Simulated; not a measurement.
Br+, configuration [Ar] 3d10 4s2 4p4 (the NIST ground configuration).

Method: scalar-relativistic Kohn-Sham, LDA (Slater exchange, Perdew-Wang correlation), spin-polarised, spherical densities, point nucleus; open shells are filled with parallel spins first; computed with a radial shooting solver on a logarithmic mesh with Libxc functionals.

Energy parts (hartree):
part                       energy
total                 -2602.67641
kinetic                2658.11313
electron-nucleus      -6265.87237
Hartree                1093.52396
exchange-correlation    -88.44113

Orbitals (lengths in bohr, moments of r in powers of bohr; r(90%) holds 90 % of the orbital's charge):
| orbital | occ. | eigenvalue (hartree) | <r> | <r^2> | r(90%) |
|---|---|---|---|---|---|
| 1s up | 1 | -489.0331 | 0.04280 | 0.002467 | 0.0765 |
| 1s down | 1 | -489.0277 | 0.04280 | 0.002467 | 0.0765 |
| 2s up | 1 | -64.00879 | 0.1898 | 0.04249 | 0.293 |
| 2s down | 1 | -64.00528 | 0.1898 | 0.04249 | 0.293 |
| 2p up | 3 | -56.56120 | 0.1656 | 0.03356 | 0.270 |
| 2p down | 3 | -56.55619 | 0.1656 | 0.03356 | 0.270 |
| 3s up | 1 | -9.12912 | 0.5526 | 0.3515 | 0.823 |
| 3s down | 1 | -9.12202 | 0.5524 | 0.3512 | 0.823 |
| 3p up | 3 | -6.77803 | 0.5650 | 0.3743 | 0.864 |
| 3p down | 3 | -6.76996 | 0.5646 | 0.3736 | 0.863 |
| 3d up | 5 | -2.87538 | 0.5912 | 0.4340 | 0.976 |
| 3d down | 5 | -2.86497 | 0.5894 | 0.4307 | 0.972 |
| 4s up | 1 | -1.14884 | 1.628 | 3.025 | 2.41 |
| 4s down | 1 | -1.09043 | 1.631 | 3.045 | 2.42 |
| 4p up | 3 | -0.67158 | 1.946 | 4.381 | 2.94 |
| 4p down | 1 | -0.61579 | 1.975 | 4.533 | 3.01 |

The highest occupied level is 4p down at -16.757 eV. The density falls to 0.001 e/bohr^3 at r = 3.81 bohr. For comparison, the ionisation energy in NIST's Atomic Spectra Database is 21.591 eV (measured). In exact Kohn-Sham theory the highest level is minus the ionisation energy, but local and semilocal functionals leave it too shallow, through self-interaction and a potential that decays too fast; potentials with the right tail come closer. Summed over all electrons, <r^2> = 31.31 bohr^2, which gives a Langevin (diamagnetic) susceptibility term of -24.8 x 10^-6 cm^3/mol.

Run time: the calculation behind this took 0.18 s of wall time on one thread (processor not recorded).
